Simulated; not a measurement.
Compare A (`OCC[SiH2]S`) with its isomer B (`[SiH3]OCCS`).

Isolated molecules relaxed with PBE0-D4/def2-TZVP; ΔE leaves out vibrations. CCSD(T)/CBS adds triple-zeta CCSD(T) − MP2 to the extrapolated MP2 energy (def2 sets, frozen cores). Functionals use def2-TZVPP. B3LYP here is the variant with VWN-RPA as its local correlation; programs differ in this. One conformer a species, not always the lowest.

Q: Which is lower in electronic energy at CCSD(T)/CBS, and by how much? (Best estimate.)

A: The calculation gave: A, by 4.7 kcal/mol.

Q: Give E(B) − E(A) in kcal/mol with r2SCAN-D4, B3LYP-D4, MP2/def2-TZVPP, PBE0-D4, B3LYP, CCSD/def2-TZVPP, ωB97M-V. (Estimate.)

A: The calculation gave: r2SCAN-D4 5.7, B3LYP-D4 3.8, MP2/def2-TZVPP 4.7, PBE0-D4 7.1, B3LYP 2.5, CCSD/def2-TZVPP 3.6, ωB97M-V 5.2. None reverses the order clearly.

Largest T1 diagnostic: 0.011.

In def2-TZVPP, CCSD(T) changes the Hartree–Fock value by +5.1 kcal/mol (the triples alone add +0.6 kcal/mol) and MP2 changes it by +5.6 kcal/mol. The D4 term adds +1.3 kcal/mol with B3LYP and +0.7 kcal/mol with PBE0; it sums over pairs of atoms, weighted by their polarisabilities, and B3LYP, whose exchange is more repulsive, gets the larger term.

Wall-clock times of runs on species here (13 atoms): PBE0-D4/def2-TZVPP single point (2 runs), 3.2 to 4.9 s each; B3LYP-D4/def2-TZVPP single point (2 runs), 5 to 8 s each; PBE0-D4/def2-TZVP relaxation (2 runs), 37 to 40 s each; PBE0-D4/def2-TZVP vibrational analysis, 4.7 min. They ran on 4 threads of Arm Neoverse V2 (where recorded). Some hosts were shared, and the program was a development build.
